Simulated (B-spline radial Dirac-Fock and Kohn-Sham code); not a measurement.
**U⁸⁵⁺: scattering cross sections and density moments**

System: the U⁸⁵⁺ ion in the configuration [He] 2s2 2p3.

The run's input, task.json:

```json
{"items": [{
  "Z": 92,
  "q": 85,
  "cfg": [[1, 0, 2], [2, 0, 2], [2, 1, 3]],
  "A": 238,
  "rrms": 5.8571,
  "do": ["scatter"],
  "s": [0.0, 0.05, 0.1, 0.15, 0.2, 0.25, 0.3, 0.35, 0.4, 0.45, 0.5, 0.6, 0.7, 0.8, 0.9, 1.0, 1.1, 1.2, 1.4, 1.6, 1.8, 2.0, 2.5, 3.0, 3.5, 4.0, 5.0, 6.0],
  "pz": [0, 0.1, 0.13, 0.18, 0.24, 0.32, 0.43, 0.57, 0.77, 1.0, 1.4, 1.8, 2.5, 3.3, 4.4, 5.9, 7.9, 11.0, 14.0, 19.0, 25.0],
  "hv_scatter": [2000, 5000, 8047.8, 20000, 50000, 100000, 200000, 1000000]
}]}
```

Run with: `python xray_run.py task.json out`

The computed values come from a radial B-spline solver: relativistic Hartree-Fock (Dirac-Fock) wave functions, averaged over the configuration.

- Sum of ⟨r⟩: 0.2899 bohr
- Sum of ⟨r²⟩: 0.01740 bohr²
- Sum of ⟨1/r⟩: 387.66 per bohr
- Langevin diamagnetic susceptibility: -0.0138 × 10⁻⁶ cm³/mol
- Lamb shielding (α²/3)Σ⟨1/r⟩: 6881 ppm

Coherent scattering is the Thomson cross section weighted by f₀², without anomalous dispersion; incoherent scattering is Klein-Nishina weighted by S. The Lamb formula is the non-relativistic shielding expression. Electron correlation is left out. A dash stands where the photon energy is too low for the approximation behind that column; near and below the binding energies the other columns are rough too.

```csv
hν (keV),coherent (b),incoherent (b),incoherent per electron (b)
2,32.58,–,–
5,32.50,–,–
8.0478,32.35,–,–
20,31.11,–,–
50,24.95,–,–
100,14.50,–,–
200,6.016,1.747,0.250
1000,0.4435,1.363,0.195
```

Incoherent scattering overtakes coherent scattering between 200 and 1000 keV.
